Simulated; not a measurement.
A set of 12 reactions (redistribution), with CCSD(T)/CBS values in kJ/mol:

```csv
reaction,ΔE
`C[SiH](S)CCl` + `[F][ZnH]` → `C[SiH](F)S` + `Cl[CH2][ZnH]`,-36.6
`B[TeH]` + `[SiH3]C[SiH](Cl)Cl` → `ClB[TeH]` + `[SiH3]C[SiH2]Cl`,24.4
`BC[SiH2]F` + `[CH3][SnH2][CH2]Cl` → `BC[SiH](F)Cl` + `[CH3][SnH2][CH3]`,-183.9
`B[SiH2][SiH2]CF` + `[SiH3][CH2][AlH][Cl]` → `FC[SiH2][AlH][Cl]` + `B[SiH2]C[SiH3]`,6.6
`[OH][Sn][Cl]` + `[CH3][Ge]([F])([F])[Br]` → `[Cl][Sn][Br]` + `[CH3][Ge]([OH])([F])[F]`,-50.5
`[SiH3][SiH2][SiH2][GeH2][SiH2][GeH3]` + `[SiH3][SiH2][SiH2][SiH2][GeH3]` → `[GeH3][SiH2][GeH2][SiH2][GeH3]` + `[SiH3][SiH2][SiH2][SiH2][SiH2][SiH3]`,0.6
`[NH2][MgH]` + `C[O][W](=[NH])(=[NH])[Cl]` → `C[O][MgH]` + `[NH]=[W](=[NH])([NH2])[Cl]`,-38.4
`BC[SiH2]F` + `[OH][MgH]` → `BC[SiH2]O` + `[F][MgH]`,-14.3
`OB(F)[SiH2]S` + `S[Si]Br` → `OB(F)[SiH2]Br` + `S[Si]S`,-10.7
`BB[SiH2]O` + `OCOB[SeH]` → `BBB[SeH]` + `OCO[SiH2]O`,-1.2
`[Cl][Ge]([Cl])([Cl])[Cl]` + `N#C[SiH](F)Cl` → `N#[C][Ge]([Cl])([Cl])[Cl]` + `F[SiH](Cl)Cl`,-7.5
`BB([SiH3])S` + `CBCl` → `BBCl` + `CB([SiH3])S`,21.4
```

Isolated molecules relaxed with PBE0-D4/def2-TZVP; ΔE leaves out vibrations. CBS: MP2 limit from def2 TZ/QZ plus the TZ coupled-cluster correction, frozen cores. This one scheme is used for every species. DFT in def2-TZVPP. B3LYP here is the variant with VWN-RPA as its local correlation; programs differ in this. def2 core potentials past Kr. For Br, Ge, Mg, Se, Sn, Te, W outer-core shells are correlated without core-valence functions, which leaves a few kJ/mol of doubt a bond. Scalar relativity is left out up to krypton. Each species was taken in one conformer, which may not be the lowest. Close contacts that the SMILES don't draw, and that count in the energies: F···B 1.84 Å in `B[SiH2][SiH2]CF`; Al···F 2.02 Å in `FC[SiH2][AlH][Cl]`; H···B 1.34 Å in `BB[SiH2]O`.

(1) Give the mean, mean absolute and largest difference (level minus CCSD(T)/CBS, kJ/mol) for: r2SCAN-D4, PBE0-D4, B3LYP-D4, ωB97X-V, ωB97M-V, r2SCAN, PBE0, B3LYP, HF/def2-TZVPP, MP2/def2-TZVPP, CCSD(T)/def2-TZVPP, MP2/def2-QZVPP, MP2/CBS(def2), CCSD/CBS(def2). (An estimate is asked.)

The largest T1 diagnostic in the set is 0.020, for `[NH]=[W](=[NH])([NH2])[Cl]` (customary mark 0.02).

CCSD(T)/CBS is a level of theory with its own doubt, and the functionals carry their triple-zeta basis error, so these figures describe this set and don't rank the functionals.

## Answers

(1) The program gave:
```tsv
level	mean	mean absolute	largest
r2SCAN-D4	1.5	3.7	9.7
PBE0-D4	1.5	3.3	10.6
B3LYP-D4	-0.4	3.8	-18.3
ωB97X-V	-0.5	2.4	-14.0
ωB97M-V	0.5	1.9	4.3
r2SCAN	1.2	3.8	9.3
PBE0	0.8	3.5	9.7
B3LYP	-1.7	4.8	-20.4
HF/def2-TZVPP	-11.1	13.2	-87.6
MP2/def2-TZVPP	0.5	2.8	7.6
CCSD(T)/def2-TZVPP	-0.3	1.9	5.7
MP2/def2-QZVPP	0.7	2.2	10.2
MP2/CBS(def2)	0.8	2.2	11.9
CCSD/CBS(def2)	-2.0	2.5	-14.4
```

Wall times of runs on species here (3 to 20 atoms): PBE0-D4/def2-TZVPP single point (47 runs), 0.35 to 11 s each on 2 to 6 threads, plus one NVIDIA H100 GPU for 5 of the runs; B3LYP-D4/def2-TZVPP single point (47 runs), 0.5 to 12 s each on 2 to 6 threads, plus one NVIDIA H100 GPU for 5 of the runs; wB97X-V/def2-TZVPP single point (47 runs), 1.3 to 20 s each on 2 to 6 threads, plus one NVIDIA H100 GPU for 5 of the runs; MP2/def2-QZVPP single point (39 runs), 5 to 47 s each on 2 to 6 threads, plus one NVIDIA H100 GPU for 5 of the runs; CCSD(T)/def2-TZVPP single point (45 runs), 0.95 s to 8.4 min each on 2 to 6 threads, plus one NVIDIA H100 GPU for 5 of the runs; PBE0-D4/def2-TZVP vibrational analysis (34 runs), 4.2 s to 5.2 min each on 2 to 4 threads. They ran on various AMD EPYC, Arm Neoverse and Intel Xeon processors (where recorded). Some hosts and some GPUs were shared, and the program was a development build.
